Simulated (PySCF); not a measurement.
Si(F)2(H)(NCO) (CHF2NOSi), SMILES N(=C=O)[SiH](F)F. Atoms are numbered in the order given.

```xyz
7

Si    -0.9250    -0.3634     0.0000
F     -1.5314     0.3734     1.2947
F     -1.5314     0.3734    -1.2947
N      0.7593    -0.1726     0.0000
C      1.9485     0.0043     0.0000
O      3.1037     0.1656     0.0000
H     -1.3200    -1.7756     0.0000
```

Coordinates come from a B3LYP-D3(BJ)/def2-SVP optimisation. One conformer was computed; it need not be the lowest.

Two levels are set side by side: PBE/pcSseg-1 (PySCF) and PBE0/pcSseg-1 (PySCF). GIAO shifts against CFCl3 (¹⁹F), H2O (¹⁷O), NH3 (¹⁵N), TMS (²⁹Si), TMS (¹H), TMS (¹³C) at the same level; non-relativistic, no solvent, atoms listed together averaged. Differences are taken from unrounded values.

| quantity | PBE0 |
|---|---|
| δ(²⁹Si) of Si1 (ppm) | -71.8 |
| δ(¹⁹F) of F2, F3 (ppm) | -144.9 |
| δ(¹⁵N) of N4 (ppm) | 52.5 |
| δ(¹³C) of C5 (ppm) | 126.0 |
| δ(¹⁷O) of O6 (ppm) | 148.1 |
| δ(¹H) of H7 (ppm) | 4.79 |

Q: What does PBE give, and how far is it from PBE0? (The exact figures need the calculation; the answer reports its results.)

A: 
```
quantity                   PBE  PBE minus PBE0
----------------------  ------  --------------
δ(²⁹Si) of Si1 (ppm)     -73.3            -1.5
δ(¹⁹F) of F2, F3 (ppm)  -159.1           -14.2
δ(¹⁵N) of N4 (ppm)        58.1             5.6
δ(¹³C) of C5 (ppm)       120.3            -5.7
δ(¹⁷O) of O6 (ppm)       152.2             4.1
δ(¹H) of H7 (ppm)         4.98            0.20
```

Rough cost on one machine, each run with all the roots and properties that it gave: PBE0 against PBE within a factor of 2.
